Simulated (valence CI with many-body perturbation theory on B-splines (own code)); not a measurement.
# Hyperfine factors and g values of Cn²⁹⁺

Computed by relativistic CI+MBPT: five valence electrons over a frozen Dirac-Fock core [Xe] 4f14 5d10, a basis of 7 s, 7 p, 7 d, 7 f, 4 g, 2 h functions for each j, with the one-electron correlation potential Σ1 (screened to all orders), the two-electron term Σ2, the three-electron term Σ3, Breit, model QED; selected single and double excitations, second order for the rest, scaled by the run's own slope (own B-spline code, finite nucleus).

No measured spectrum was set against this ion. As an estimate, large intervals hold to a few tenths of a per cent, small ones and those within an open d or f shell to about a per cent. Among the levels kept, up to 890 cm⁻¹ of a level comes from second order outside the variational space, and about a tenth of that is noise between levels of different J, which matters for small intervals. The start configuration was taken from a lighter ion of the sequence.

A/g_I is the dipole constant over the nuclear g factor μ/I (μ in nuclear magnetons, uniformly magnetised nucleus), B/Q the quadrupole constant per barn. Both hold the static response of the core; the bare values leave it out. Large factors of s and p1/2 electrons are usually good to 5 to 10 %; those of open d and f shells near neutrality can be off by tens of per cent, and small factors of p3/2, d and f electrons come from cancelling terms and can be off by a factor of two or in sign, in half-filled shells by more. B is blank for J = 1/2, where it vanishes, and for nearly pure S terms. Energies count from the lowest level.

Levels are named by their leading jj configuration (3d3/2^4 stands for four electrons in 3d with j = 3/2), which in mixed levels can hold well under half, so a name can repeat and another be missing. Letters in brackets count levels of one name in rising energy.

```csv
Level,E (cm⁻¹),g,A/g_I (MHz),A/g_I bare,B/Q (MHz/b),B/Q bare
(5f5/2^5) J=5/2,0.0,0.725,7590,5930,-7270,-5500
(5f5/2^4 6s) J=7/2,12927,0.589,-207000,-198000,-4850,-3670
(5f5/2^4 6s) J=9/2,26530,0.931,187000,178000,-5440,-4150
(5f5/2^4 6s) J=3/2,38054,0.580,-360000,-342000,3600,2820
(5f5/2^4 6s) J=5/2,42889,1.155,362000,346000,4680,3640
(5f5/2^4 5f7/2) J=7/2 [a],50509,0.962,4120,4180,-6020,-4610
(5f5/2^4 5f7/2) J=5/2 [a],55765,0.918,4740,4860,-4460,-3130
(5f5/2^4 5f7/2) J=3/2 [a],58891,0.849,5600,5650,-2260,-1460
(5f5/2^4 5f7/2) J=1/2,65418,-0.140,20000,12600,,
(5f5/2^3 6s^2) J=9/2,66930,0.823,4600,4810,426,404
(5f5/2^3 5f7/2 6s) J=11/2 [a],71183,1.042,114000,109000,-3070,-2490
(5f5/2^4 5f7/2) J=9/2 [a],71585,1.002,3440,4200,-2850,-2300
(5f5/2^4 5f7/2) J=15/2,72211,0.995,3600,4370,2280,1030
(5f5/2^3 5f7/2 6s) J=9/2 [a],73061,0.925,-60200,-56600,-3760,-2920
(5f5/2^4 5f7/2) J=11/2 [a],77075,1.011,3340,4230,-797,-877
(5f5/2^3 5f7/2 6s) J=1/2 [a],79733,-0.389,-621000,-594000,,
(5f5/2^4 5f7/2) J=13/2,80279,1.003,3470,4320,-342,-710
(5f5/2^4 5f7/2) J=7/2 [b],82020,1.108,2000,3590,284,89.7
(5f5/2^3 5f7/2 6s) J=7/2 [a],82405,0.939,-96200,-90500,-5350,-4010
(5f5/2^4 6s) J=1/2,83850,2.498,1770000,1690000,,
(5f5/2^3 5f7/2 6s) J=3/2 [a],85632,0.757,21300,20100,-3460,-2470
(5f5/2^3 5f7/2 6s) J=13/2 [a],87994,1.040,50600,49300,1400,735
(5f5/2^3 5f7/2 6s) J=5/2 [a],88637,0.899,-45200,-42400,-4260,-3030
(5f5/2^4 5f7/2) J=9/2 [b],91999,1.115,1860,3660,5140,3560
(5f5/2^3 5f7/2 6s) J=9/2 [b],92944,1.011,125000,120000,-5550,-4120
(5f5/2^3 6s^2) J=3/2,93119,0.803,4330,4650,-408,-370
(5f5/2^3 5f7/2 6s) J=15/2 [a],94393,1.043,49200,48000,5610,3740
(5f5/2^3 5f7/2 6s) J=7/2 [b],94487,1.278,236000,226000,6550,4750
(5f5/2^3 5f7/2 6s) J=5/2 [b],96725,1.453,208000,200000,-96.9,-484
(5f5/2^3 5f7/2 6s) J=11/2 [b],97161,0.899,-80300,-75900,-323,-364
(5f5/2^4 5f7/2) J=5/2 [b],98213,1.293,-500,2630,850,389
(5f5/2^3 5f7/2 6s) J=17/2,101250,1.085,115000,110000,7470,5020
(5f5/2^4 5f7/2) J=11/2 [b],102720,1.133,1710,3760,9510,6580
(5f5/2^3 5f7/2 6s) J=13/2 [b],104600,0.938,-32900,-30600,2410,1650
(5f5/2^3 5f7/2 6s) J=7/2 [c],105390,0.973,153000,146000,-5610,-4020
(5f5/2^3 5f7/2 6s) J=3/2 [b],105930,0.591,187000,178000,2240,1630
(5f5/2^3 5f7/2 6s) J=15/2 [b],106780,0.958,-31100,-28800,6800,4760
(5f5/2^4 5f7/2) J=3/2 [b],107170,1.563,-4800,-38.6,4020,2740
(5f5/2^3 6s^2) J=5/2,109870,0.817,4750,4890,-668,-407
(5f5/2^3 5f7/2 6s) J=5/2 [c],110180,0.894,158000,151000,-4390,-3210
```

Run time: the run behind this needed 22 min on one thread of Intel Xeon at 2.3 GHz. The host was shared, so the time is rough.
